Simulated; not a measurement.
Basis sets compared for Mo2(Me)6 (C₆H₁₈Mo₂). Charge 0, multiplicity 1. Geometry r2SCAN-D4/def2-SVP. The program on 4 threads of Arm Neoverse V1 on a shared host; times are rough, and most runs start from earlier orbitals.

```xyz
26

Mo   -0.6695   -0.7189    0.5070
C     0.3034   -1.1375    2.3188
C    -2.4748    0.3294    0.7245
C    -0.7739   -2.3441   -0.8174
Mo    0.6705    0.7186   -0.5062
C    -0.4945    2.4533   -0.7055
C     1.1439   -0.2170   -2.3245
C     2.2970    0.9159    0.8053
H     0.2625   -0.2207    2.9391
H     1.3649   -1.4265    2.2303
H    -0.2530   -1.9402    2.8410
H    -2.3831    1.3239    1.1946
H    -3.1743   -0.2924    1.3167
H    -2.9060    0.4810   -0.2843
H    -1.0487   -2.0803   -1.8536
H    -1.5053   -3.0749   -0.4203
H     0.2220   -2.8269   -0.8546
H    -1.4836    2.3004   -1.1709
H     0.0772    3.1954   -1.2963
H    -0.6682    2.8676    0.3068
H     1.8910    0.4039   -2.8565
H     0.2237   -0.2650   -2.9388
H     1.5281   -1.2475   -2.2290
H     2.8489   -0.0446    0.8013
H     2.0344    1.1389    1.8538
H     2.9675    1.7081    0.4187
```

In the def2 sets Mo takes a core potential; there is no spin–orbit coupling. The restricted singlet is unstable towards broken spin symmetry in Hartree–Fock (as tested in another run); at PBE-D4/def2-SVP, PBE-D4/def2-TZVP, PBE0-D4/def2-SVP, PBE0-D4/def2-TZVP this wasn't settled.

Binding counts from free atoms (Mo septet, C triplet, H doublet) in the same basis, without a counterpoise term.

| level | functions | energy (Eh) | HOMO (eV) | LUMO (eV) | binding per atom (eV) | wall time |
| --- | --- | --- | --- | --- | --- | --- |
| PBE-D4/def2-SVP | 236 | -375.3969 | -5.08 | -2.05 | 3.88 | 6 s |
| PBE0-D4/def2-SVP | 236 | -375.3286 | -6.18 | -1.29 | 3.76 | 8 s |

Task: Estimate the rows for PBE-D4/def2-TZVP, PBE0-D4/def2-TZVP (with forces).

Result: 
```json
{"level": "PBE-D4/def2-TZVP", "functions": "374", "energy (Eh)": "-375.7117", "HOMO (eV)": "-5.18", "LUMO (eV)": "-2.16", "binding per atom (eV)": "3.87", "wall time": "9 s"}
{"level": "PBE0-D4/def2-TZVP (with forces)", "functions": "374", "energy (Eh)": "-375.6350", "HOMO (eV)": "-6.23", "LUMO (eV)": "-1.36", "binding per atom (eV)": "3.74", "wall time": "23 s"}
```
